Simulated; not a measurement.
Values are calculated unless marked as measured or tabulated.
Er+, configuration [Kr] 4d10 4f12 5s2 5p4 6s1 6p2 (not the ground configuration). Code: a radial shooting solver on a logarithmic mesh with Libxc functionals. Model: scalar-relativistic Kohn-Sham, exchange-only r2SCAN, spin-unpolarised, spherical densities, finite nucleus; meta-GGA in the generalised Kohn-Sham scheme; Fermi nuclear charge, rms radius 5.2516 fm.

Local quantities along the radius. ELF = 1/(1 + alpha^2) is the electron localisation function; alpha = (tau - tau_W)/tau_unif compares the Pauli kinetic energy density with that of the uniform gas; s = |grad rho|/(2 (3 pi^2)^(1/3) rho^(4/3)) is the reduced gradient. tau is taken from the large components.

r (bohr)	ELF	alpha	s
0.002171	0.999	0.02868	0.6277
0.002966	0.999	0.03365	0.5849
0.004052	0.998	0.04226	0.5646
0.005535	0.997	0.05790	0.5655
0.007502	0.992	0.08760	0.5874
0.01025	0.977	0.1536	0.6321
0.014	0.910	0.3141	0.6928
0.01898	0.675	0.6936	0.7246
0.02592	0.367	1.312	0.6059
0.03542	0.381	1.275	0.3509
0.048	0.642	0.7470	0.2864
0.06557	0.739	0.5945	0.4006
0.08958	0.499	1.001	0.4906
0.1224	0.360	1.334	0.2831
0.1659	0.664	0.7116	0.2494
0.2266	0.675	0.6942	0.4902
0.3096	0.245	1.755	0.4461
0.4195	0.561	0.8846	0.1648
0.5732	0.698	0.6575	0.3984
0.783	0.428	1.157	0.6044
1.061	0.356	1.346	0.5766
1.45	0.458	1.087	0.8011
1.981	0.138	2.502	1.287
2.706	0.094	3.100	0.6592
3.667	0.599	0.8182	0.7844
5.01	0.503	0.9935	1.744
6.844	0.103	2.950	4.452
9.276	0.004	16.77	14.74

On this mesh the ELF has minima near r = 0.030, 0.12, 0.31, 0.91, 2.3 bohr, which separate the shells, and maxima near 0.066 (0.74), 0.19 (0.74), 0.49 (0.70), 1.4 (0.46), 4.3 (0.62).

The calculation behind this needed 0.17 s of wall time on one thread (processor not recorded).
